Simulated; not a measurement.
A nudged elastic band was laid between two geometries of BClH5NO (9 atoms, charge 0, multiplicity 1).

Computed with RKS PBE-D4/6-31G*.

* movable images: 7
* climbing image: yes
* spring: 5.0 eV/Å²
* optimiser: quadratic models (default)
* start path: through a guess of the saddle point
* force threshold: 0.05 eV/Å
* iteration limit: 60
* end points: relaxed

Image 0:

```xyz
9
Properties=species:S:1:pos:R:3
B -0.033 0.161 0.121
Cl 0.329 -0.811 1.706
H 0.944 0.267 -0.592
O -1.231 -0.196 -0.538
H -1.806 -0.698 0.070
N -0.242 1.725 0.747
H -0.540 2.359 -0.007
H 0.629 2.085 1.159
H -0.965 1.732 1.480
```

Image 8:

```xyz
9
Properties=species:S:1:pos:R:3
B -0.281 0.466 -0.381
Cl 0.137 0.290 3.364
H 0.715 -0.077 -0.794
O -1.549 0.042 -0.684
H -1.526 -0.763 -1.231
N -0.155 1.581 0.520
H -0.973 2.168 0.697
H 0.715 2.112 0.536
H -0.001 0.804 2.121
```

What changes between the two ends?

Bonds broken: B1–Cl2, N6–H9. Bonds formed: Cl2–H9. BClH5NO becomes BH4NO + ClH.

What energy profile does the band end with?

The run converged. The highest image is number 5 of 0 to 8, 17.5 kcal/mol above the first end and 8.9 kcal/mol above the last; the last end lies 8.5 kcal/mol above the first. A vibrational analysis at the climbing image gives one clearly imaginary mode, 432i cm⁻¹: a first-order saddle point. The orbitals stay closed-shell, which can raise the energy where a bond breaks towards radicals; this wasn't checked here.

```
image  path coordinate (Å)  energy (kcal/mol)  B1–Cl2 (Å)  N6–H9 (Å)  Cl2–H9 (Å)
    0                 0.00                0.0        1.89       1.03        2.86
    1                 0.69                0.0        1.91       1.03        2.91
    2                 1.37                0.0        1.92       1.03        2.74
    3                 2.06                0.9        1.92       1.03        2.59
    4                 2.74                6.3        2.11       1.04        2.10
    5                 3.43               17.5        2.74       1.19        1.70
    6                 3.95               11.1        3.11       1.66        1.38
    7                 4.46                8.9        3.50       1.80        1.35
    8                 4.98                8.5        3.77       1.79        1.35
```

What is the geometry of the highest image?


```xyz
9
Properties=species:S:1:pos:R:3
B -0.214 0.383 -0.082
Cl 0.013 -0.293 2.566
H 0.812 -0.149 -0.397
O -1.463 0.048 -0.493
H -1.482 -0.847 -0.880
N -0.157 1.724 0.652
H -1.023 2.275 0.600
H 0.666 2.308 0.472
H -0.065 1.175 1.709
```

What are the harmonic wavenumbers there?

432i, 152, 336, 375, 407, 452, 610, 819, 886, 929, 1009, 1055, 1192, 1384, 1433, 1516, 1648, 2664, 3414, 3517, 3699 cm⁻¹.

Run time: 3.9 min on 1 thread of Arm Neoverse V2, on a shared host, peak memory 0.12 GiB.
